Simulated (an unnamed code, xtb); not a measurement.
**Ranking isomers of CHF2Ge−**

4 gas-phase structures of CHF2Ge−, found in a search over its isomers (lower ones may exist). Each was relaxed with GFN2-xTB:

A. a singlet given by its coordinates
B. a singlet given by its coordinates
C. `F/[CH]=[Ge-]\[F]`, a singlet
D. `F[C](F)=[GeH-]`, a singlet

B (Å):

```yaml
atoms:
  - { symbol: C, position_ang: [0.5470, -0.9078, 0.1949] }
  - { symbol: F, position_ang: [-0.9782, 0.0877, -1.9737] }
  - { symbol: F, position_ang: [1.3356, -1.0222, 1.4008] }
  - { symbol: Ge, position_ang: [-0.0294, 0.7540, -0.3431] }
  - { symbol: H, position_ang: [0.4362, -1.9166, -0.2023] }
```

Close contacts (Å): C1–F3 1.45, C1–Ge4 1.84, F2–Ge4 2.00, C1–H5 1.09.

A (Å):

| atom | x (Å) | y (Å) | z (Å) |
| --- | --- | --- | --- |
| C | 0.0608 | 0.9976 | -1.6146 |
| F | 1.0483 | 0.5821 | 1.9371 |
| F | 0.5209 | -1.6764 | 0.0818 |
| Ge | 0.5011 | 0.2255 | -0.0269 |
| H | 0.1297 | 2.0953 | -1.4238 |

Close contacts (Å): C1–Ge4 1.82, F2–Ge4 2.07, F3–Ge4 1.91, C1–H5 1.12.

Question: Make a reasoned guess at their ranking by r2SCAN-D4/def2-SVPD//GFN2-xTB single-point energy.

Answer: Calculated order at r2SCAN-D4/def2-SVPD//GFN2-xTB: C (0.0), B (0.7), A (85.9), D (124.4) kJ/mol. Less than 1 kcal/mol parts C and B, so the order within that pair means little.

Energies above the lowest of each column, in kJ/mol; the last columns are at r2SCAN-D4/def2-SVPD geometries and were run for some of them only (a dash: not run or not comparable):

```
structure  GFN2-xTB  HF/STO-3G  r2SCAN-D4/def2-SVPD//GFN2-xTB  r2SCAN-D4/def2-SVPD  CCSD(T)/def2-SVPD + ΔMP2/def2-TZVPPD
        C      13.3       37.6                            0.0                  0.0                                   0.0
        B       0.0       38.9                            0.7                  1.8                                   2.2
        A      59.0      373.9                           85.9                 52.3                                  30.8
        D     163.3        0.0                          124.4                    –                                     –
```

CCSD(T)/def2-SVPD + ΔMP2/def2-TZVPPD puts C lowest of those it was run on, with B within 1 kcal/mol; HF/STO-3G picks D. Frequencies (r2SCAN-D4/def2-SVPD) were run for A, B, C alone. ΔMP2 is the change of the MP2 energy from the smaller to the larger basis.

Over these structures GFN2-xTB departs from r2SCAN-D4/def2-SVPD//GFN2-xTB by 20.0 kJ/mol on average once a common shift is removed. The r2SCAN-D4/def2-SVPD//GFN2-xTB energy: about 1.5 s on a shared host (unnamed code, xtb 6.7.1).

Hardware used for the timed run behind this: 2 threads of Intel Xeon Platinum 8259CL (Skylake/Cascade Lake). The machine was shared, and the unnamed code was a development build.
